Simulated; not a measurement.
Nudged elastic band run: CH7ClSi2

The input (input.yaml):

```yaml
crystal:
  periodic: [false, false, false]
  atoms:
    - { symbol: Si, position_ang: [0.54225, 0.102278, -0.010973] }
    - { symbol: C, position_ang: [0.688615, -0.089868, 1.854651] }
    - { symbol: H, position_ang: [-0.295782, -0.259291, 2.318054] }
    - { symbol: H, position_ang: [1.341174, -0.941693, 2.104767] }
    - { symbol: H, position_ang: [1.128403, 0.821877, 2.2929] }
    - { symbol: H, position_ang: [1.8953, 0.309002, -0.60532] }
    - { symbol: Si, position_ang: [-0.926439, 1.826402, -0.658957] }
    - { symbol: H, position_ang: [-2.289568, 1.563324, -0.108649] }
    - { symbol: H, position_ang: [-0.446997, 3.14251, -0.133543] }
    - { symbol: H, position_ang: [-1.010872, 1.906127, -2.146603] }
    - { symbol: Cl, position_ang: [-0.222885, -1.678767, -0.825426] }
basis:
  gaussian: { orbitals: def2-SVP }
hamiltonian:
  xc: b3lyp
neb:
  order_check: false
  images: 5
  f_tol: 0.03
  max_iterations: 60
  spring: 0.1
  final_atoms:
    - { symbol: Si, position_ang: [-0.11560647, -0.48491332, -1.27898799] }
    - { symbol: C, position_ang: [1.4536162, 0.08335481, 1.83897429] }
    - { symbol: H, position_ang: [0.47041865, -0.40764454, 1.88267855] }
    - { symbol: H, position_ang: [2.18007847, -0.50421882, 2.41924257] }
    - { symbol: H, position_ang: [1.37677971, 1.09747121, 2.2557883] }
    - { symbol: H, position_ang: [1.80668459, 0.14373419, 0.79583389] }
    - { symbol: Si, position_ang: [-1.08951074, 1.7226682, -0.92119816] }
    - { symbol: H, position_ang: [-2.33085116, 1.80776481, -1.75608663] }
    - { symbol: H, position_ang: [-1.47181559, 1.94044011, 0.50700138] }
    - { symbol: H, position_ang: [-0.17825377, 2.83253016, -1.34431482] }
    - { symbol: Cl, position_ang: [-1.6983409, -1.5292858, -0.31803038] }
  initial_path:
    images:
      - { positions_ang: [[0.54225, 0.102278, -0.010973], [0.688615, -0.089868, 1.854651], [-0.295782, -0.259291, 2.318054], [1.341174, -0.941693, 2.104767], [1.128403, 0.821877, 2.2929], [1.8953, 0.309002, -0.60532], [-0.926439, 1.826402, -0.658957], [-2.289568, 1.563324, -0.108649], [-0.446997, 3.14251, -0.133543], [-1.010872, 1.906127, -2.146603], [-0.222885, -1.678767, -0.825426]] }
      - { positions_ang: [[0.36154478, 0.06927821, -0.00909681], [0.84213255, -0.0650341, 1.80853029], [-0.14846724, -0.28086843, 2.23801352], [1.53140659, -0.87191225, 2.09836364], [1.21310482, 0.88156122, 2.22753868], [1.80927739, 0.20435947, -0.3135955], [-0.96239205, 1.82584518, -0.68458718], [-2.33239468, 1.54188168, -0.42865596], [-0.63564948, 3.04434663, 0.01275372], [-0.79182549, 2.04666347, -2.07290928], [-0.48353819, -1.69422008, -0.79545412]] }
      - { positions_ang: [[0.18083956, 0.03627843, -0.00722061], [0.99565009, -0.04020019, 1.76240957], [-0.00115248, -0.30244586, 2.15797304], [1.72163918, -0.80213151, 2.09196027], [1.29780665, 0.94124545, 2.16217735], [1.72325477, 0.09971693, -0.02187101], [-0.99834511, 1.82528837, -0.71021736], [-2.37522135, 1.52043936, -0.74866291], [-0.82430195, 2.94618325, 0.15905045], [-0.57277898, 2.18719993, -1.99921555], [-0.74419138, -1.70967316, -0.76548224]] }
      - { positions_ang: [[0.00013435, 0.00327864, -0.00534442], [1.14916764, -0.01536629, 1.71628886], [0.14616229, -0.32402329, 2.07793256], [1.91187177, -0.73235076, 2.08555691], [1.38250847, 1.00092967, 2.09681603], [1.63723216, -0.0049256, 0.26985349], [-1.03429816, 1.82473155, -0.73584753], [-2.41804803, 1.49899704, -1.06866987], [-1.01295443, 2.84801988, 0.30534717], [-0.35373248, 2.3277364, -1.92552183], [-1.00484457, -1.72512624, -0.73551035]] }
      - { positions_ang: [[-0.03844593, -0.15945201, -0.42989228], [1.25065049, 0.01754074, 1.757184], [0.25424774, -0.35189704, 2.01284789], [2.00127401, -0.65630678, 2.19678546], [1.38059888, 1.03311018, 2.14980678], [1.6937163, 0.04462766, 0.44518029], [-1.05270236, 1.79071043, -0.79763108], [-2.38898241, 1.60191963, -1.29780879], [-1.16590815, 2.54549329, 0.37256524], [-0.29523957, 2.49600099, -1.73178616], [-1.23601001, -1.65984609, -0.59635036]] }
      - { positions_ang: [[-0.0770262, -0.32218266, -0.85444013], [1.35213335, 0.05044778, 1.79807914], [0.36233319, -0.37977079, 1.94776322], [2.09067624, -0.5802628, 2.30801402], [1.3786893, 1.06529069, 2.20279754], [1.75020045, 0.09418093, 0.62050709], [-1.07110655, 1.75668931, -0.85941462], [-2.35991678, 1.70484222, -1.52694771], [-1.31886187, 2.2429667, 0.43978331], [-0.23674667, 2.66426557, -1.53805049], [-1.46717545, -1.59456594, -0.45719037]] }
      - { positions_ang: [[-0.11560647, -0.48491332, -1.27898799], [1.4536162, 0.08335481, 1.83897429], [0.47041865, -0.40764454, 1.88267855], [2.18007847, -0.50421882, 2.41924257], [1.37677971, 1.09747121, 2.2557883], [1.80668459, 0.14373419, 0.79583389], [-1.08951074, 1.7226682, -0.92119816], [-2.33085116, 1.80776481, -1.75608663], [-1.47181559, 1.94044011, 0.50700138], [-0.17825377, 2.83253016, -1.34431482], [-1.6983409, -1.5292858, -0.31803038]] }
```

Launched with:

```bash
$ dft run input.yaml --threads 2 --pin off --max-ram 3072MiB --backend cpu --events-out ev --progress --plain --runs-dir out
```

Output, in part (warnings, iteration lines, the closing report on the highest movable image, with atoms numbered from 0):

```
NEB end point (image 0): max|allowed force component| = 2.373e-2 eV/Å (the criterion of neb.relax_end_points is 1.000e-2)
NEB end point (image 6): max|allowed force component| = 2.256e-2 eV/Å (the criterion of neb.relax_end_points is 1.000e-2)
NEB iter   1: max|band force component| = 5.171e0 eV/Å  barrier→ = 4.6541 eV  barrier← = 2.9119 eV  Δτ_max = 0.2000 Å  (185 SCF iters)
NEB iter   2: max|band force component| = 2.886e0 eV/Å  barrier→ = 3.6163 eV  barrier← = 1.8741 eV  Δτ_max = 0.2000 Å  (142 SCF iters)
NEB iter   3: max|band force component| = 1.505e0 eV/Å  barrier→ = 3.1706 eV  barrier← = 1.4284 eV  Δτ_max = 0.1982 Å  (136 SCF iters)
NEB iter   4: max|band force component| = 5.260e-1 eV/Å  barrier→ = 2.5818 eV  barrier← = 0.8396 eV  Δτ_max = 0.2000 Å  (135 SCF iters)
NEB iter   5: max|band force component| = 6.262e-1 eV/Å  barrier→ = 2.6549 eV  barrier← = 0.9127 eV  Δτ_max = 0.1003 Å  (132 SCF iters)
NEB iter   6: max|band force component| = 2.229e0 eV/Å  barrier→ = 2.5280 eV  barrier← = 0.7858 eV  CI = image 3  Δτ_max = 0.1992 Å  (123 SCF iters)
NEB iter   7: max|band force component| = 8.098e-1 eV/Å  barrier→ = 3.0398 eV  barrier← = 1.2976 eV  CI = image 3  Δτ_max = 0.1391 Å  (131 SCF iters)
NEB iter   8: max|band force component| = 3.571e-1 eV/Å  barrier→ = 3.0836 eV  barrier← = 1.3414 eV  CI = image 3  Δτ_max = 0.0704 Å  (129 SCF iters)
NEB iter   9: max|band force component| = 2.407e-1 eV/Å  barrier→ = 3.0630 eV  barrier← = 1.3209 eV  CI = image 3  Δτ_max = 0.2000 Å  (124 SCF iters)
NEB iter  10: max|band force component| = 1.373e-1 eV/Å  barrier→ = 3.0496 eV  barrier← = 1.3074 eV  CI = image 3  Δτ_max = 0.1999 Å  (131 SCF iters)
NEB iter  11: max|band force component| = 1.989e-1 eV/Å  barrier→ = 3.0375 eV  barrier← = 1.2953 eV  CI = image 3  Δτ_max = 0.1006 Å  (133 SCF iters)
NEB iter  12: max|band force component| = 2.208e-1 eV/Å  barrier→ = 3.0231 eV  barrier← = 1.2809 eV  CI = image 3  Δτ_max = 0.0501 Å  (123 SCF iters)
NEB iter  13: max|band force component| = 2.063e-1 eV/Å  barrier→ = 3.0178 eV  barrier← = 1.2756 eV  CI = image 3  Δτ_max = 0.0501 Å  (121 SCF iters)
NEB iter  14: max|band force component| = 1.715e-1 eV/Å  barrier→ = 3.0130 eV  barrier← = 1.2708 eV  CI = image 3  Δτ_max = 0.1002 Å  (123 SCF iters)
NEB iter  15: max|band force component| = 8.226e-2 eV/Å  barrier→ = 3.0059 eV  barrier← = 1.2638 eV  CI = image 3  Δτ_max = 0.1940 Å  (121 SCF iters)
NEB iter  16: max|band force component| = 9.980e-2 eV/Å  barrier→ = 3.0028 eV  barrier← = 1.2606 eV  CI = image 3  Δτ_max = 0.0971 Å  (123 SCF iters)
NEB iter  17: max|band force component| = 9.936e-2 eV/Å  barrier→ = 3.0026 eV  barrier← = 1.2605 eV  CI = image 3  Δτ_max = 0.0967 Å  (120 SCF iters)
NEB iter  18: max|band force component| = 1.093e-1 eV/Å  barrier→ = 3.0026 eV  barrier← = 1.2605 eV  CI = image 3  Δτ_max = 0.0486 Å  (117 SCF iters)
NEB iter  19: max|band force component| = 4.972e-2 eV/Å  barrier→ = 3.0026 eV  barrier← = 1.2604 eV  CI = image 3  Δτ_max = 0.0973 Å  (119 SCF iters)
NEB iter  20: max|band force component| = 7.536e-2 eV/Å  barrier→ = 3.0026 eV  barrier← = 1.2604 eV  CI = image 3  Δτ_max = 0.0485 Å  (114 SCF iters)
NEB iter  21: max|band force component| = 6.955e-2 eV/Å  barrier→ = 3.0026 eV  barrier← = 1.2604 eV  CI = image 3  Δτ_max = 0.0485 Å  (106 SCF iters)
NEB iter  22: max|band force component| = 6.433e-2 eV/Å  barrier→ = 3.0026 eV  barrier← = 1.2604 eV  CI = image 3  Δτ_max = 0.0485 Å  (106 SCF iters)
NEB iter  23: max|band force component| = 4.715e-2 eV/Å  barrier→ = 3.0026 eV  barrier← = 1.2604 eV  CI = image 3  Δτ_max = 0.0485 Å  (104 SCF iters)
NEB iter  24: max|band force component| = 2.626e-2 eV/Å  barrier→ = 3.0026 eV  barrier← = 1.2604 eV  CI = image 3  Δτ_max = 0.0000 Å  (234 SCF iters)
Total energy: -29419.40105086 eV, -1081.1430474327 hartree
Atom 0 at     0.181404    -0.376185    -0.588732 Å, force     0.000590    -0.000313     0.000105 eV/Å
Atom 1 at     1.038557     0.246517     1.449084 Å, force    -0.000367    -0.000378     0.000172 eV/Å
Atom 2 at     0.105507     0.105522     2.009923 Å, force     0.000008     0.000186    -0.000281 eV/Å
Atom 3 at     1.828853    -0.374959     1.894355 Å, force     0.000307     0.000264    -0.000277 eV/Å
Atom 4 at     1.351433     1.298071     1.405012 Å, force     0.000124     0.000097     0.000246 eV/Å
Atom 5 at     1.524979    -0.443059     0.115744 Å, force     0.000041    -0.000179     0.000011 eV/Å
Atom 6 at    -0.945204     1.683362    -0.580602 Å, force    -0.000389     0.000707    -0.000198 eV/Å
Atom 7 at    -1.972552     1.685344    -1.661642 Å, force     0.000053    -0.000122     0.000038 eV/Å
Atom 8 at    -1.613462     1.956170     0.727906 Å, force    -0.000020    -0.000106     0.000074 eV/Å
Atom 9 at     0.052884     2.760029    -0.858296 Å, force    -0.000014    -0.000126     0.000083 eV/Å
Atom 10 at    -1.149200    -1.838909     0.168150 Å, force    -0.000332    -0.000031     0.000028 eV/Å
Dipole moment:     0.262644     0.282295     0.157825 e Å
```

It converged. The profile has 2 maxima (images 1, 3) with wells between them (image 2): this band takes more than one step, which may be the mechanism or a detour left from its start path. Neighbouring images differ by up to 3.0 eV, so the band resolves the path poorly. The order of the stationary point at the top wasn't checked. The orbitals stay closed-shell, which can raise the energy where a bond breaks towards radicals; this wasn't checked here.

Final band (atoms are numbered from 1 in the order of the input):

```tsv
image	path coordinate (Å)	energy (kJ/mol)	Si1–C2 (Å)	Si1–H6 (Å)	C2–H6 (Å)
0	0.00	0.0	1.88	1.49	2.77
1	2.39	5.0	1.88	1.49	2.77
2	4.80	2.0	1.89	1.49	2.77
3	7.10	289.7	2.30	1.52	1.58
4	7.94	179.1	2.90	2.09	1.12
5	8.79	168.6	3.37	2.64	1.10
6	9.63	168.1	3.54	2.90	1.10
```

The run took 8.7 min on 2 threads of Arm Neoverse N1, on a shared host, peak memory 0.22 GiB.
